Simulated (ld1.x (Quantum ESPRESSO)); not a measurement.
## Pseudopotential generation for strontium: PAW, LDA (PZ), scalar-relativistic.

The input file (ld1.x (Quantum ESPRESSO) 7.5):

```
&input
   title='Sr', zed=38., rel=1, dft='PZ', iswitch=3,
   config='[Kr] 4d0 5s1 5p1',
   nld=3, rlderiv=3.00, eminld=-5.0, emaxld=5.0, deld=0.02
 /
 &inputp
   pseudotype=3, lpaw=.true., tm=.true., lloc=-2, rcloc=2.70,
   nlcc=.true., rcore=1.50,
   which_augfun='BESSEL', rmatch_augfun=1.75,
   file_pseudopw='Sr.UPF', file_wfcaegen='ae.wfc', file_wfcncgen='nc.wfc', file_beta='beta', file_chi='chi', file_wfcusgen='us.wfc'
 /
6
4S  1  0   2.00   0.00  2.25  2.75  0.0
5S  2  0   1.00   0.00  2.25  2.75  0.0
4P  2  1   6.00   0.00  2.25  2.40  0.0
5P  3  1   1.00   0.00  2.25  2.40  0.0
4D  3  2   0.00   0.00  1.95  2.35  0.0
4D  3  2   0.00   1.15  1.95  2.35  0.0
 &test
   configts(1)='4s2 4p6 4d0 5s1 5p1'
 /
```

Command:

```bash
ld1.x < Sr.in > Sr.out
```

Output (shortened: banner, matrices, multipoles, cross overlaps and the repeated all-electron block are left out):

```
Program LD1 v.7.5
     --------------------------- All-electron run ----------------------------

     Sr
     scalar relativistic calculation

     atomic number is 38.00
     dft =PZ   lsd =0 sic =0 latt =0  beta=0.20 tr2=1.0E-14
     Exchange-correlation= PZ
                           (   1   1   0   0   0   0   0)
     mesh =1221 r(mesh) = 100.72700 a.u. xmin = -7.00 dx = 0.01250
     1 Ry =  13.60569312 eV, c = 137.03599908

     n l     nl                  e(Ry)          e(Ha)          e(eV)
     1 0     1S 1( 2.00)     -1169.6783      -584.8391    -15914.2836
     2 0     2S 1( 2.00)      -158.5013       -79.2507     -2156.5206
     2 1     2P 1( 6.00)      -140.9706       -70.4853     -1918.0024
     3 0     3S 1( 2.00)       -24.5535       -12.2768      -334.0674
     3 1     3P 1( 6.00)       -18.8972        -9.4486      -257.1095
     4 0     4S 1( 2.00)        -3.1049        -1.5524       -42.2436
     4 1     4P 1( 6.00)        -1.7756        -0.8878       -24.1583
     3 2     3D 1(10.00)        -9.5250        -4.7625      -129.5945
     4 2     4D 1( 0.00)        -0.1710        -0.0855        -2.3261
     5 0     5S 1( 1.00)        -0.3186        -0.1593        -4.3349
     5 1     5P 1( 1.00)        -0.1375        -0.0688        -1.8708

     final scf error:  1.3E-15 reached in  37 iterations

     Etot =   -6351.452819 Ry,   -3175.726410 Ha,  -86415.917947 eV

     Ekin =    6511.262980 Ry,    3255.631490 Ha,   88590.245949 eV
     Encl =  -15300.428484 Ry,   -7650.214242 Ha, -208172.934606 eV
     Eh   =    2640.016083 Ry,    1320.008041 Ha,   35919.248659 eV
     Exc  =    -202.303398 Ry,    -101.151699 Ha,   -2752.477948 eV

     normalization and overlap integrals

     s(1S/1S) =  1.000000  <r> =   0.0392  <r2> =    0.0021  r(max) =   0.0257
     s(2S/2S) =  1.000000  <r> =   0.1727  <r2> =    0.0352  r(max) =   0.1459
     s(2P/2P) =  1.000000  <r> =   0.1505  <r2> =    0.0277  r(max) =   0.1165
     s(3S/3S) =  1.000000  <r> =   0.4931  <r2> =    0.2792  r(max) =   0.4382
     s(3P/3P) =  1.000000  <r> =   0.4992  <r2> =    0.2911  r(max) =   0.4328
     s(4S/4S) =  1.000000  <r> =   1.3546  <r2> =    2.0883  r(max) =   1.1911
     s(4P/4P) =  1.000000  <r> =   1.5649  <r2> =    2.8261  r(max) =   1.3164
     s(3D/3D) =  1.000000  <r> =   0.4986  <r2> =    0.3032  r(max) =   0.3772
     s(4D/4D) =  1.000000  <r> =   3.1665  <r2> =   12.7666  r(max) =   2.0905
     s(5S/5S) =  1.000000  <r> =   4.1674  <r2> =   19.7996  r(max) =   3.5339
     s(5P/5P) =  1.000000  <r> =   5.6351  <r2> =   36.4102  r(max) =   4.7111

     ------------------------ End of All-electron run ------------------------

     --------------------- Generating PAW atomic setup --------------------

      Generating local potential from pseudized AE potential:
      Matching radius rcloc =   2.7000
      Enforcing V''(0)=0 (lloc=-2)

      Local pseudo, rcloc= 2.684 Estimated cut-off energy=     4.46 Ry

      Computing core charge for nlcc:

       r > 1.51 : true rho core
       r < 1.51 : rho core = a sin(br)/r    a=   0.31  b=   1.89

      Integrated core pseudo-charge :   0.28
      Wfc-us  4S rcutus= 2.752  Estimated cut-off energy=     7.60 Ry
      Wfc-us  5S rcutus= 2.752  Estimated cut-off energy=    15.64 Ry
      Wfc-us  4P rcutus= 2.429  Estimated cut-off energy=    14.29 Ry
      Wfc-us  5P rcutus= 2.429  Estimated cut-off energy=    26.40 Ry
      Wfc-us  4D rcutus= 2.369  Estimated cut-off energy=    19.93 Ry
      Wfc-us  4D rcutus= 2.369  Estimated cut-off energy=    26.75 Ry

     Required augmentation: BESSEL   radius:    1.750000
     Suggested rho cutoff for augmentation:  32.24 Ry

     Estimated PAW energy = -252.472675 Ryd

     ------------------- End of pseudopotential generation -------------------

     Computing logarithmic derivative in   2.98525
     Computing logarithmic derivative in   2.98525
     Computing the partial wave expansion
     R is outside the sphere for l=    0 j= 0.00
     R is outside the sphere for l=    0 j= 0.00
     R is outside the sphere for l=    1 j= 0.00
     R is outside the sphere for l=    1 j= 0.00
     R is outside the sphere for l=    2 j= 0.00
     R is outside the sphere for l=    2 j= 0.00

     ---------------------- Testing the pseudopotential ----------------------

     Sr
     scalar relativistic calculation

     atomic number is 38.00   valence charge is 10.00
     dft = SLA  PZ   NOGX NOGC   lsd =0 sic =0 latt =0  beta=0.20 tr2=1.0E-14
     mesh =1221 r(mesh) = 100.72700 xmin = -7.00 dx = 0.01250

     n l     nl             e AE (Ry)        e PS (Ry)    De AE-PS (Ry)
     1 0     4S   1( 2.00)       -3.10485       -3.10481       -0.00004
     2 1     4P   1( 6.00)       -1.77560       -1.77557       -0.00003
     3 2     4D   1( 0.00)       -0.17097       -0.17095       -0.00001
     2 0     5S   1( 1.00)       -0.31861       -0.31861       -0.00000
     3 1     5P   1( 1.00)       -0.13750       -0.13750       -0.00000

     eps = 3.2E-16  iter =  4

     Etot =   -6351.452819 Ry,   -3175.726410 Ha,  -86415.917947 eV
     Etotps =  -252.472667 Ry,    -126.236333 Ha,   -3435.065626 eV

     Ekin =      94.668467 Ry,      47.334234 Ha,    1288.030111 eV
     Encl =    -191.510405 Ry,     -95.755202 Ha,   -2605.631799 eV
     Ehrt =      46.672749 Ry,      23.336374 Ha,     635.015094 eV
     Ecxc =    -202.303477 Ry,    -101.151739 Ha,   -2752.479032 eV
     (Ecc =      -0.135728 Ry,      -0.067864 Ha,      -1.846669 eV)

     ---------------------- End of pseudopotential test ----------------------
```

Generation and configuration tests took about 1.5 s on one core of a shared server CPU.

Transferability test of the new file with ld1.x, input:

```
&input
   title='Sr', zed=38., rel=1, dft='PZ', iswitch=2,
   config='[Kr] 4d0 5s1 5p1'
 /
 &test
   file_pseudo='Sr.UPF', nconf=10,
   configts(1)='4s2 4p6 4d0 5s1 5p1',
   configts(2)='4s2 4p6 4d0 5s2 5p0',
   configts(3)='4s2 4p6 4d0 5s1 5p0',
   configts(4)='4s2 4p6 4d0 5s0 5p0',
   configts(5)='4s1 4p6 4d0 5s2 5p0',
   configts(6)='4s2 4p6 4d0.5 5s1.5 5p0',
   configts(7)='4s2 4p6 4d1 5s1 5p0',
   configts(8)='4s2 4p6 4d0 5s0 5p1',
   configts(9)='4s2 4p6 4d0 5s1 5p1', lsdts(9)=1,
   configts(10)='4s2 4p6 4d0 5s1 5p0', lsdts(10)=1
 /
```

```bash
ld1.x < Sr.test.in > Sr.test.out
```

Pseudopotential blocks of its output, shortened (energy terms left out):

```
     ---------------------- Testing the pseudopotential ----------------------

     n l     nl             e AE (Ry)        e PS (Ry)    De AE-PS (Ry)
     1 0     4S   1( 2.00)       -3.10485       -3.10481       -0.00004
     2 1     4P   1( 6.00)       -1.77560       -1.77557       -0.00003
     3 2     4D   1( 0.00)       -0.17097       -0.17095       -0.00001
     2 0     5S   1( 1.00)       -0.31861       -0.31861       -0.00000
     3 1     5P   1( 1.00)       -0.13750       -0.13750       -0.00000

     eps = 3.2E-16  iter =  4

     Etot =   -6351.452820 Ry,   -3175.726410 Ha,  -86415.917948 eV
     Etotps =  -252.472667 Ry,    -126.236333 Ha,   -3435.065626 eV

     ---------------------- End of pseudopotential test ----------------------

          ---------------------- Testing the pseudopotential ----------------------

     n l     nl             e AE (Ry)        e PS (Ry)    De AE-PS (Ry)
     1 0     4S   1( 2.00)       -3.00688       -3.00783        0.00094
     2 1     4P   1( 6.00)       -1.67977       -1.68023        0.00046
     3 2     4D   1( 0.00)       -0.10328       -0.10323       -0.00005
     2 0     5S   1( 2.00)       -0.26795       -0.26806        0.00011
     3 1     5P   1( 0.00)       -0.09705       -0.09698       -0.00006

     eps = 3.4E-15  iter =  9

     Etot =   -6351.628563 Ry,   -3175.814281 Ha,  -86418.309059 eV
     Etotps =  -252.648494 Ry,    -126.324247 Ha,   -3437.457882 eV
     dEtot_ae =      -0.175743 Ry
     dEtot_ps =      -0.175828 Ry,   Delta E=       0.000084 Ry

     ---------------------- End of pseudopotential test ----------------------

          ---------------------- Testing the pseudopotential ----------------------

     n l     nl             e AE (Ry)        e PS (Ry)    De AE-PS (Ry)
     1 0     4S   1( 2.00)       -3.47808       -3.47826        0.00018
     2 1     4P   1( 6.00)       -2.14742       -2.14753        0.00011
     3 2     4D   1( 0.00)       -0.51418       -0.51419        0.00001
     2 0     5S   1( 1.00)       -0.63115       -0.63116        0.00001
     3 1     5P   1( 0.00)       -0.40844       -0.40845        0.00001

     eps = 2.7E-15  iter =  7

     Etot =   -6351.182909 Ry,   -3175.591455 Ha,  -86412.245632 eV
     Etotps =  -252.202728 Ry,    -126.101364 Ha,   -3431.392920 eV
     dEtot_ae =       0.269910 Ry
     dEtot_ps =       0.269939 Ry,   Delta E=      -0.000029 Ry

     ---------------------- End of pseudopotential test ----------------------

          ---------------------- Testing the pseudopotential ----------------------

     n l     nl             e AE (Ry)        e PS (Ry)    De AE-PS (Ry)
     1 0     4S   1( 2.00)       -4.03178       -4.03157       -0.00021
     2 1     4P   1( 6.00)       -2.69398       -2.69388       -0.00010
     3 2     4D   1( 0.00)       -0.98484       -0.98484       -0.00000
     2 0     5S   1( 0.00)       -0.99654       -0.99675        0.00021
     3 1     5P   1( 0.00)       -0.71099       -0.71108        0.00009

     eps = 1.5E-17  iter = 10

     Etot =   -6350.361125 Ry,   -3175.180562 Ha,  -86401.064681 eV
     Etotps =  -251.380909 Ry,    -125.690455 Ha,   -3420.211506 eV
     dEtot_ae =       1.091695 Ry
     dEtot_ps =       1.091758 Ry,   Delta E=      -0.000063 Ry

     ---------------------- End of pseudopotential test ----------------------
```

The test run then stopped with an error in new_paw_hamiltonian: “negative rho”.
